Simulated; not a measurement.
Values are calculated unless marked as measured or tabulated.
Ds2+, configuration [Rn] 5f14 6d(3/2: 3, 5/2: 3) 7s2 (not the ground configuration). Code: a radial shooting solver on a logarithmic mesh with Libxc functionals. Model: Dirac Kohn-Sham, PBE, spin-unpolarised, spherical densities, finite nucleus; Fermi nuclear charge, rms radius 6.05 fm (estimated from 0.836 A^(1/3) + 0.57 fm).

Unscreened Slater integrals over Kohn-Sham orbitals (cm^-1). Large and small components are both included.

\begin{tabular}{lr}
integral & value \\ \hline
F0(6d5/2,6d5/2) & 111350 \\
F2(6d5/2,6d5/2) & 59494 \\
F4(6d5/2,6d5/2) & 39896 \\
F0(6d5/2,7s1/2) & 94020 \\
G2(6d5/2,7s1/2) & 35006 \\
F0(6d5/2,6d3/2) & 114710 \\
F2(6d5/2,6d3/2) & 61118 \\
G2(6d5/2,6d3/2) & 60813 \\
G4(6d5/2,6d3/2) & 40836 \\
F0(6d5/2,6p3/2) & 126880 \\
F2(6d5/2,6p3/2) & 63188 \\
G1(6d5/2,6p3/2) & 72633 \\
G3(6d5/2,6p3/2) & 45682 \\
F0(7s1/2,7s1/2) & 84746 \\
F0(7s1/2,6d3/2) & 95694 \\
G2(7s1/2,6d3/2) & 31352 \\
F0(7s1/2,6p3/2) & 101280 \\
G1(7s1/2,6p3/2) & 15393 \\
F0(6d3/2,6d3/2) & 118470 \\
F2(6d3/2,6d3/2) & 63358 \\
F0(6d3/2,6p3/2) & 132350 \\
F2(6d3/2,6p3/2) & 67979 \\
G1(6d3/2,6p3/2) & 81845 \\
G3(6d3/2,6p3/2) & 51377 \\
F0(6p3/2,6p3/2) & 154020 \\
F2(6p3/2,6p3/2) & 84488 \\
\end{tabular}

Cost: the run behind this needed 0.17 s of wall time on one thread (processor not recorded).
